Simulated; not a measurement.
The numbers below are computed, except where a source is named.
Excited configurations of Hs IV: one electron is placed in a higher orbital outside [Rn] 5f14 6d4. The ground configuration is [Rn] 5f14 6d4 7s1. Code: a radial shooting solver on a logarithmic mesh with Libxc functionals. Model: Dirac Kohn-Sham, PBE, spin-unpolarised, spherical densities, point nucleus; open shells fill j = l - 1/2 first. Excitation = E - E(ground); binding = E(ion) - E, where the ion is the core of charge +4; n* = 4/sqrt(2 binding) in atomic units, and the quantum defect is n - n*.

outer orbital,excitation (eV),binding (eV),n*,quantum defect,eigenvalue (eV)
6f5/2,22.652,15.015,3.808,2.192,-12.254
7p1/2,7.816,29.852,2.700,4.300,-25.893
7d3/2,20.727,16.941,3.585,3.415,-14.654
7f5/2,27.893,9.775,4.719,2.281,-8.474

The Delta-SCF ionisation energy is 37.668 eV (NIST Atomic Spectra Database: 37.7 eV, semi-empirical). Self-interaction in the functional shifts the binding energies and quantum defects, so they are the method's values and not measured ones. Spin polarisation and multiplet splitting are left out, so open shells lie too high by an amount that depends on their filling.

Beside tabulated values, note that spin-unpolarised runs miss the spin-polarisation part of the exchange energy of open shells.

Run times: 6 timed runs behind this took 0.18 to 0.19 s of wall time each (median 0.18 s), on one thread (processor not recorded).
